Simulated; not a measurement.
C₂H₈Si₂ (`C1[SiH2]C[SiH2]1`). Total charge 0; spin multiplicity 1.

```
atom    x (Å)    y (Å)    z (Å)
  C1  -0.6187   1.1684  -0.3238
 Si2  -0.6639  -0.0530   1.1215
  C3   0.4261  -1.2803   0.1789
 Si4   0.8203   0.1439  -1.0039
  H5  -0.4508   2.2225  -0.1089
  H6  -1.5082   1.0765  -0.9534
  H7  -2.0109  -0.5451   1.5243
  H8   0.0241   0.4877   2.3256
  H9  -0.1729  -2.0532  -0.3110
 H10   1.2480  -1.7594   0.7085
 H11   2.1370   0.7681  -0.7002
 H12   0.7698  -0.1761  -2.4578
```

List the harmonic frequencies (cm⁻¹, unscaled) at PBE0-D4/def2-TZVP. (An estimate is asked.)

The program gave: 84, 377, 406, 457, 502, 566, 630, 653, 663, 750, 757, 771, 801, 908, 927, 933, 961, 961, 966, 972, 1379, 1396, 2198, 2205, 2211, 2216, 3085, 3085, 3160, 3161.

Is this a minimum?

Yes, all 30 modes are real.

Give the ideal-gas thermochemistry at 298.15 K and 1 bar (rigid rotor, harmonic oscillator; point group C2v, symmetry number 2).

Zero-point energy 228.2 kJ/mol; H(298) − E = 246.3 kJ/mol; entropy 311.1 J/(mol·K), of which translation 164.7, rotation 101.9, vibration 44.5; G(298) − E = 153.6 kJ/mol. Modes under 100 cm⁻¹ are hindered rotations or soft bends, so the harmonic entropy is rough.

Wall-clock times of runs on this molecule (12 atoms): PBE0-D4/def2-TZVP relaxation, 27 s; PBE0-D4/def2-TZVP vibrational analysis, 2.3 min. They ran on 4 threads (processor not recorded). The program was a development build.
